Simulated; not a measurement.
fac-CrCl3(py)3 (C15H15Cl3CrN3), 37 atoms. Hardware: 4 threads of AMD EPYC 7R13 on a shared host and a share (37 GiB) of an NVIDIA H100 80GB HBM3.

Correlated methods freeze 38 core orbitals; core or outer-core shells of Cr are correlated, in sets that lack core-valence functions. Single mean-field runs in def2-SVP, def2-TZVP are fitted with def2-universal-jkfit.

**Question.** How many basis functions does each of these runs have, and roughly what does it cost? PBE-D4/def2-SVP, charge 0 quartet, energy, from earlier orbitals; PBE0-D4/def2-TZVP, charge 0 quartet, energy, from earlier orbitals; r2SCAN-D4/def2-TZVP, charge 0 quartet, energy, from earlier orbitals; HF/STO-3G, charge 0 quartet, energy; MP2/def2-SVP, charge 0 quartet, energy, from earlier orbitals; PBE0-D4/def2-SVP, charge 0 quartet, energy, from earlier orbitals; PBE-D4/def2-SVP, charge 0 quartet, relaxation, 9 steps; PBE-D4/def2-TZVP, charge 0 quartet, energy and forces, from earlier orbitals; HSE06-D4/def2-TZVP, charge 0 quartet, energy, from earlier orbitals.

**Answer.** Other jobs shared the machine, so times can vary by a factor of up to 3.

| run | functions | fitting or Cholesky vectors | wall time | peak host memory (GiB) |
| --- | --- | --- | --- | --- |
| HF/STO-3G, charge 0 quartet, energy | 150 | 2088 | 2.5 s | 0.85 |
| PBE0-D4/def2-SVP, charge 0 quartet, energy, from earlier orbitals | 412 | 2274 | 4.9 s | 1 |
| PBE-D4/def2-SVP, charge 0 quartet, energy, from earlier orbitals | 412 | 2274 | 6 s | 1 |
| MP2/def2-SVP, charge 0 quartet, energy, from earlier orbitals | 412 | 4227 | 9.6 s | 1.1 |
| r2SCAN-D4/def2-TZVP, charge 0 quartet, energy, from earlier orbitals | 804 | 2274 | 10 s | 1.5 |
| PBE0-D4/def2-TZVP, charge 0 quartet, energy, from earlier orbitals | 804 | 2274 | 11 s | 1.3 |
| PBE-D4/def2-TZVP, charge 0 quartet, energy and forces, from earlier orbitals | 804 | 2274 | 11 s | 1.3 |
| HSE06-D4/def2-TZVP, charge 0 quartet, energy, from earlier orbitals | 804 | 2274 | 12 s | 1.3 |
| PBE-D4/def2-SVP, charge 0 quartet, relaxation, 9 steps | 412 | 2274 | 28 s | 0.95 |
